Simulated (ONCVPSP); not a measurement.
# xenon: ONCV pseudisation with BLYP, scalar-relativistic reference atom.

Input for ONCVPSP 4.0.1:

```
# ATOM AND REFERENCE CONFIGURATION
# atsym  z   nc   nv     iexc    psfile
  Xe 54.00    8    3  -106131      upf
#
#   n    l    f
    1    0    2.00
    2    0    2.00
    2    1    6.00
    3    0    2.00
    3    1    6.00
    3    2   10.00
    4    0    2.00
    4    1    6.00
    4    2   10.00
    5    0    2.00
    5    1    5.00
#
# PSEUDOPOTENTIAL AND OPTIMIZATION
# lmax
    3
#
#   l,   rc,      ep,       ncon, nbas, qcut
    0    1.10    0.00    4    9    6.80
    1    1.80    0.00    3    6    4.00
    2    1.10    0.00    4    7   14.10
    3    1.85    0.18    3    6    6.70
#
# LOCAL POTENTIAL
# lloc, lpopt,  rc(5),   dvloc0
    0    5    1.10    0.00
#
# VANDERBILT-KLEINMAN-BYLANDER PROJECTORs
# l, nproj, debl
    0    0    1.00
    1    2    2.90
    2    2    4.00
    3    3    3.50
#
# MODEL CORE CHARGE
# icmod, fcfact, rcfact
    3    2.00    1.45
#
# LOG DERIVATIVE ANALYSIS
# epsh1, epsh2, depsh
   -4.00    5.00    0.02
#
# OUTPUT GRID
# rlmax, drl
    6.00    0.01
#
# TEST CONFIGURATIONS
# ncnf
    4
# nvcnf
#   n    l    f
    3
    4    2   10.00
    5    0    2.00
    5    1    6.00
#
    3
    4    2   10.00
    5    0    2.00
    5    1    4.00
#
    3
    4    2   10.00
    5    0    2.00
    5    1    3.00
#
    3
    4    2   10.00
    5    0    2.00
    5    1    2.00
#
```

Command:

```bash
oncvpsp.x < Xe.dat > Xe.out
```

Resulting log (shortened: citation, most of the input echo, consistency checks and plot data are left out):

```
ONCVPSP  (Optimized Norm-Conservinng Vanderbilt PSeudopotential)
scalar-relativistic version 4.0.1

#   n    l    f        energy (Ha)
    1    0    2.00    -1.2637519E+03
    2    0    2.00    -1.9698824E+02
    2    1    6.00    -1.7680273E+02
    3    0    2.00    -4.0572796E+01
    3    1    6.00    -3.4055210E+01
    3    2   10.00    -2.4387795E+01
    4    0    2.00    -7.6142662E+00
    4    1    6.00    -5.5500296E+00
    4    2   10.00    -2.5424202E+00
    5    0    2.00    -1.0630796E+00
    5    1    5.00    -6.1815205E-01

Reference configufation results
  iterations    25
  all-electron total energy (Ha)   -7.44752683D+03

Begin loop to  construct optimized pseudo wave functions
and semi-local pseudopoentials for all angular momenta

Calculating optimized projector #   1

 for l=   0

    Fraction of norm inside rc  0.087757
    Optimizing pswf for qcut=   6.79 a_B^-1,  ecut=  23.06 Ha

optimize: ERROR ps0norm > uunorm, code will stop
```

The run stopped because the continuity conditions at rc already need more norm inside rc than the all-electron wave has, so norm conservation cannot be met.

The run took about 0.32 s on one core of a shared server CPU.
